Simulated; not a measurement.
A series at Si: from `C=C[Si](F)(F)F`, ligands are replaced one by one, each step taking up HCl and setting free H–F; n counts the steps. PBE0-D4/def2-TZVP geometries. Each molecule was computed in one conformer, which needn't be the lowest.

CBS adds triple-zeta CCSD(T) − MP2 to the MP2 limit, frozen cores; atoms without spin–orbit coupling. 

| n | molecule | atomization energy, CCSD(T)/CBS (kJ/mol) |
| --- | --- | --- |
| 0 | `C=C[Si](F)(F)F` | 4031.8 |
| 1 | `C=C[Si](F)(F)Cl` | 3834.4 |
| 2 | `C=C[Si](F)(Cl)Cl` | 3640.3 |
| 3 | `C=C[Si](Cl)(Cl)Cl` | ? |

**Question.** By hand: fit a straight line y = ȳ + b (n − n̄) to the 3 given rows and predict n = 3.

**Answer.** n̄ = 1.000, ȳ = 3835.50; Σ(n − n̄)(y − ȳ) = -391.50, Σ(n − n̄)² = 2.000, so b = -195.75 kJ/mol a step. Prediction: 3835.50 + (-195.75) × (2.000) = 3444.0 kJ/mol.

**Question.** By hand: compare with the computed value, 3450.8 kJ/mol, and give the steps along the whole series.

**Answer.** The line misses by 6.8 kJ/mol (computed minus predicted). Steps: -197.4, -194.1, -189.5 kJ/mol.

The steps differ by at most 7.9 kJ/mol, 4.1 % of a mean step, so the ligands' effects nearly add and a line is close. The miss is 1.2 % of the series' range. The energies themselves are unsure by some kJ/mol a bond, though much of that is common to the series.

Wall times of runs on species here (9 atoms): PBE0-D4/def2-TZVP relaxation (4 runs), 25 to 34 s each; PBE0-D4/def2-TZVP vibrational analysis (4 runs), 2 to 2.8 min each. They ran on 4 threads of various Arm Neoverse and Intel Xeon processors (where recorded). Some hosts were shared with other jobs. The program was a development build.
